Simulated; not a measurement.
Reactions of CH7AlO2Si (`C[O][Al]([OH])[SiH3]`).

Calculated with an electronic-structure code (gas phase, PBE0-D4/def2-TZVP geometries, no zero-point term in ΔE). CBS: MP2 limit from def2 TZ/QZ plus the TZ coupled-cluster correction, frozen cores. This one scheme is used for every species, atoms too. Open shells (•) are unrestricted, without spin–orbit coupling. Spin–orbit coupling would lower the free atoms: a little for Al, C, O, Si. One conformer a species, not always the lowest.

(1) Order these by ΔE at CCSD(T)/CBS, lowest first. (Best estimate.)
A. `C[O][Al]([OH])[SiH3]` → Al• + C• + 7 H• + 2 O• + Si•
B. `C[O][Al]([OH])[SiH3]` → `[CH3][Al]([OH])[SiH2]O`
C. `C[O][Al]([OH])[SiH3]` + silanol → `C[O][Al]([OH])[O][SiH3]` + SiH₄
D. `C[O][Al]([OH])[SiH3]` + H₂S → `C[O][Al]([OH])[SH]` + SiH₄
E. `C[O][Al]([OH])[SiH3]` → `[OH][AlH][SiH3]` + `C=O`
F. `C[O][Al]([OH])[SiH3]` + `C=N[SiH](N)O` → `C=[N][Al]([OH])[SiH3]` + `CO[SiH](N)O`
G. `C[O][Al]([OH])[SiH3]` + H–F → `[OH][Al]([F])[SiH3]` + CH₃OH
H. `C[O][Al]([OH])[SiH3]` → `[CH2]` (triplet) + `[OH][Al]([OH])[SiH3]`

Largest T1 diagnostic: 0.018, for Al•.

Answers

(1) C (-35.6 kcal/mol), D (-23.6 kcal/mol), G (-12.5 kcal/mol), B (-7.2 kcal/mol), F (+0.1 kcal/mol), E (+59.4 kcal/mol), H (+89.6 kcal/mol), A (+1013.9 kcal/mol).

Wall-clock times of runs on species here: PBE0-D4/def2-TZVP vibrational analysis (14 runs), 1.2 s to 2.9 min each. They ran on 2 to 4 threads of AMD EPYC 7R13 or Arm Neoverse V1 (where recorded), plus one NVIDIA H100 GPU for one of the runs. Some shared hosts and GPUs; development build.
